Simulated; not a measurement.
Values are calculated unless marked as measured or tabulated.
The mean radii <r> (bohr) of the occupied orbitals of an atom or ion are listed with their occupations. Code: a radial shooting solver on a logarithmic mesh with Libxc functionals. Model: non-relativistic Kohn-Sham, LB94 model potential, spin-polarised, spherical densities, point nucleus.

| orbital | occ. | <r> |
|---|---|---|
| 1s up | 1 | 0.01758 |
| 1s down | 1 | 0.01758 |
| 2s up | 1 | 0.07374 |
| 2s down | 1 | 0.07374 |
| 2p up | 3 | 0.06221 |
| 2p down | 3 | 0.06221 |
| 3s up | 1 | 0.1845 |
| 3s down | 1 | 0.1845 |
| 3p up | 3 | 0.1752 |
| 3p down | 3 | 0.1752 |
| 3d up | 5 | 0.1522 |
| 3d down | 5 | 0.1522 |
| 4s up | 1 | 0.3982 |
| 4s down | 1 | 0.3987 |
| 4p up | 3 | 0.3988 |
| 4p down | 3 | 0.3992 |
| 4d up | 5 | 0.3973 |
| 4d down | 5 | 0.3978 |
| 4f down | 7 | 0.3889 |
| 4f up | 7 | 0.3883 |
| 5s up | 1 | 0.7838 |
| 5s down | 1 | 0.7795 |
| 5p up | 3 | 0.8074 |

Name the element and its charge. Open shells, if any, are filled with parallel spins first.

Answer. Z = 86, radon, charge +21: Rn21+ in [Kr] 4d10 4f14 5s2 5p3. The 1s radius gives Z: for a bare nucleus <r> = 1.5/Z, 0.01744 bohr for Z = 86, and screening makes it slightly larger (0.01758 here). The occupations add up to 65, and the charge is Z minus that.

The run behind this needed 0.3 s on one thread (processor not recorded).
